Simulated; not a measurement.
Results of a calculation; reference values are marked as such.
All-electron atom: the actinium ion Ac2+ in [Rn] 7p1 (not the ground configuration).

Code: a radial shooting solver on a logarithmic mesh with Libxc functionals. Model: scalar-relativistic Kohn-Sham, PBEsol, spin-polarised, spherical densities, point nucleus; open shells are filled with parallel spins first (spin-orbit coupling, left out, can overturn this in heavy ions).

Energy parts (Ry):
| part | energy |
|---|---|
| total | -51393.3160 |
| kinetic | 59712.5076 |
| electron-nucleus | -129400.2543 |
| Hartree | 19170.3498 |
| exchange-correlation | -875.9190 |

Orbitals (lengths in bohr, moments of r in powers of bohr; r(max) is where P^2 peaks):
orbital,occ.,eigenvalue (Ry),<1/r>,<r^4>,<r>,r(max)
1s up,1,-7872.081,116.0,2.327e-07,0.01432,0.008605
1s down,1,-7872.081,116.0,2.327e-07,0.01432,0.008605
2s up,1,-1454.193,27.30,0.00003240,0.06017,0.05077
2s down,1,-1454.193,27.30,0.00003240,0.06017,0.05077
2p up,3,-1220.883,23.15,0.00002866,0.05563,0.04303
2p down,3,-1220.882,23.15,0.00002866,0.05563,0.04303
3s up,1,-363.4728,10.08,0.001148,0.1552,0.1435
3s down,1,-363.4725,10.08,0.001148,0.1552,0.1435
3p up,3,-298.1711,8.907,0.001340,0.1588,0.1455
3p down,3,-298.1708,8.907,0.001340,0.1588,0.1455
3d up,5,-238.7504,8.296,0.001032,0.1442,0.1188
3d down,5,-238.7501,8.296,0.001032,0.1442,0.1188
4s up,1,-91.14185,4.385,0.02371,0.3377,0.3203
4s down,1,-91.14142,4.385,0.02371,0.3377,0.3203
4p up,3,-69.79279,3.883,0.03257,0.3626,0.3410
4p down,3,-69.79234,3.883,0.03257,0.3626,0.3410
4d up,5,-47.37415,3.506,0.04161,0.3774,0.3446
4d down,5,-47.37366,3.506,0.04161,0.3774,0.3446
4f up,7,-23.24882,3.154,0.05186,0.3788,0.3019
4f down,7,-23.24830,3.154,0.05186,0.3788,0.3019
5s up,1,-20.45032,1.946,0.4562,0.7137,0.6735
5s down,1,-20.44925,1.945,0.4562,0.7137,0.6735
5p up,3,-14.00351,1.680,0.7583,0.8046,0.7484
5p down,3,-14.00240,1.680,0.7581,0.8045,0.7485
5d up,5,-7.02197,1.372,1.684,0.9606,0.8569
5d down,5,-7.02026,1.372,1.683,0.9604,0.8569
6s up,1,-4.10973,0.8236,11.32,1.590,1.459
6s down,1,-4.10471,0.8239,11.29,1.589,1.459
6p up,3,-2.57610,0.6649,25.71,1.933,1.738
6p down,3,-2.56929,0.6660,25.37,1.929,1.738
7p up,1,-0.82651,0.2718,743.5,4.585,4.317

The highest occupied level is 7p up at -11.245 eV. The density falls to 0.001 e/bohr^3 at r = 4.89 bohr.

The run behind this took 0.46 s of wall time on one thread (processor not recorded).
